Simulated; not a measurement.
The numbers below are computed, except where a source is named.
Q: The mean radii <r> (bohr) of the occupied orbitals of an atom or ion are listed with their occupations. Code: a radial shooting solver on a logarithmic mesh with Libxc functionals. Model: non-relativistic Kohn-Sham, TPSS, spin-polarised, spherical densities, point nucleus; meta-GGA in the generalised Kohn-Sham scheme.

orbital  occ.      <r>
1s up       1  0.01558
1s down     1  0.01557
2s up       1  0.06432
2s down     1  0.06429
2p up       3  0.05417
2p down     3  0.05417
3s up       1   0.1496
3s down     1   0.1499
3p up       3   0.1406

Name the element and its charge. Open shells, if any, are filled with parallel spins first.

A: Z = 97, berkelium, charge +82: Bk82+ in [Ne] 3s2 3p3. The 1s radius gives Z: for a bare nucleus <r> = 1.5/Z, 0.01546 bohr for Z = 97, and screening makes it slightly larger (0.01558 here). The occupations add up to 15, and the charge is Z minus that.

Run time: the calculation behind this needed 0.1 s (wall time) on one thread (processor not recorded).
